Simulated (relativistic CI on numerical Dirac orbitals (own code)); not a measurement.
Fr2+: what numerical and physical settings do to a radial Dirac CI calculation

Reference input:

```
atom Fr  Z=87  charge=2  electrons=85
nucleus A=223  rms_radius_fm=5.6951
hamiltonian dirac-coulomb  breit=on  qed=on  c_scale=1
orbitals kli  potential=per-configuration
slater_scale 1
correlation none
mixing on
grid step=0.0125 r_max=86.5
scf mixing=0.4 start=green max_iterations=150 tolerance=2e-08 node_fill=0.05
configurations
  [Xe] 4f14 5d10 6s2 6p5
  [Xe] 4f14 5d10 6s2 6p4 6d
  [Xe] 4f14 5d10 6s 6p6
  [Xe] 4f14 5d10 6s2 6p4 6f
  [Xe] 4f14 5d10 6s2 6p3 6d2
end
```

Computed lowest total energy -24255.11993 Ha, first excitation 40305.7 cm⁻¹, 66 SCF steps. Runs with settings changed; * marks those that are bad on purpose:

```csv
Changed,Outcome,Lowest level,ΔE (Ha),First excitation (cm⁻¹),SCF steps,Message
"nuclear radius 7.4036 fm, iteration limit 20",converged,6s²6p⁵ ²P°3/2,4.95,40291.9,66,
grid step 0.006,converged,6s²6p⁵ ²P°3/2,-0.000229,40305.8,66,
"start potential bare, SCF tolerance 1e-10",converged,6s²6p⁵ ²P°3/2,5.46e-10,40305.7,132,
"end of the grid at 60.55 bohr, Slater scale 1.2, node fill of the KLI weights 0",converged,6s²6p⁵ ²P°3/2,0.00554,39797.2,66,
SCF mixing 2.5 *,converged,6s²6p⁵ ²P°3/2,4.73e-09,40305.7,124,
node fill of the KLI weights 5 *,converged,6s²6p⁵ ²P°3/2,1.04,46917.7,63,
```

With so few configurations and no correlation, terms lie too far apart (by 10 to 50 % near neutrality), their order can be wrong, and levels of other configurations are missing.
